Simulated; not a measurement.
Species: Se III. Configuration: [Ar] 3d10 4s1.5 4p2.5 (fractional occupations, a model configuration).

Calculated with a radial shooting solver on a logarithmic mesh with Libxc functionals: Dirac Kohn-Sham, Wu-Cohen GGA, spin-unpolarised, spherical densities, point nucleus; open shells fill j = l - 1/2 first.

Energy parts (eV):
part                       energy
total                  -66076.014
kinetic                 67662.191
electron-nucleus      -158837.147
Hartree                 27458.711
exchange-correlation    -2359.769

Orbitals (lengths in bohr, moments of r in powers of bohr; <r^-3> diverges for s and p1/2; r(90%) holds 90 % of the orbital's charge):
[
 {"orbital": "1s1/2", "occ.": "2", "eigenvalue (eV)": "-12522.03", "<r^2>": "0.002617", "<r^-3>": "-", "r(90%)": "0.0788", "<r^4>": "0.00001764", "small-component weight": "1.52e-02"},
 {"orbital": "2s1/2", "occ.": "2", "eigenvalue (eV)": "-1629.518", "<r^2>": "0.04524", "<r^-3>": "-", "r(90%)": "0.303", "<r^4>": "0.003548", "small-component weight": "2.98e-03"},
 {"orbital": "2p1/2", "occ.": "2", "eigenvalue (eV)": "-1464.798", "<r^2>": "0.03487", "<r^-3>": "-", "r(90%)": "0.276", "<r^4>": "0.002455", "small-component weight": "2.97e-03"},
 {"orbital": "2p3/2", "occ.": "4", "eigenvalue (eV)": "-1423.026", "<r^2>": "0.03633", "<r^-3>": "1178", "r(90%)": "0.281", "<r^4>": "0.002644", "small-component weight": "2.91e-03"},
 {"orbital": "3s1/2", "occ.": "2", "eigenvalue (eV)": "-236.5346", "<r^2>": "0.3796", "<r^-3>": "-", "r(90%)": "0.856", "<r^4>": "0.2302", "small-component weight": "7.06e-04"},
 {"orbital": "3p1/2", "occ.": "2", "eigenvalue (eV)": "-180.1731", "<r^2>": "0.3980", "<r^-3>": "-", "r(90%)": "0.892", "<r^4>": "0.2706", "small-component weight": "6.55e-04"},
 {"orbital": "3p3/2", "occ.": "4", "eigenvalue (eV)": "-174.2873", "<r^2>": "0.4124", "<r^-3>": "167.4", "r(90%)": "0.907", "<r^4>": "0.2904", "small-component weight": "6.37e-04"},
 {"orbital": "3d3/2", "occ.": "4", "eigenvalue (eV)": "-76.9771", "<r^2>": "0.4889", "<r^-3>": "20.48", "r(90%)": "1.04", "<r^4>": "0.5318", "small-component weight": "5.15e-04"},
 {"orbital": "3d5/2", "occ.": "6", "eigenvalue (eV)": "-76.0783", "<r^2>": "0.4956", "<r^-3>": "19.84", "r(90%)": "1.05", "<r^4>": "0.5464", "small-component weight": "5.10e-04"},
 {"orbital": "4s1/2", "occ.": "1.5", "eigenvalue (eV)": "-38.0564", "<r^2>": "3.223", "<r^-3>": "-", "r(90%)": "2.48", "<r^4>": "16.04", "small-component weight": "1.11e-04"},
 {"orbital": "4p1/2", "occ.": "2", "eigenvalue (eV)": "-26.1600", "<r^2>": "4.367", "<r^-3>": "-", "r(90%)": "2.91", "<r^4>": "30.54", "small-component weight": "8.34e-05"},
 {"orbital": "4p3/2", "occ.": "0.5", "eigenvalue (eV)": "-25.6324", "<r^2>": "4.500", "<r^-3>": "15.11", "r(90%)": "2.95", "<r^4>": "32.37", "small-component weight": "8.13e-05"}
]

The highest occupied level is 4p3/2 at -25.632 eV. The density falls to 0.001 e/bohr^3 at r = 3.60 bohr. Summed over all electrons, <r^2> = 24.26 bohr^2, which gives a Langevin (diamagnetic) susceptibility term of -19.2 x 10^-6 cm^3/mol.

Timing: the calculation behind this took 0.1 s on one thread (processor not recorded).
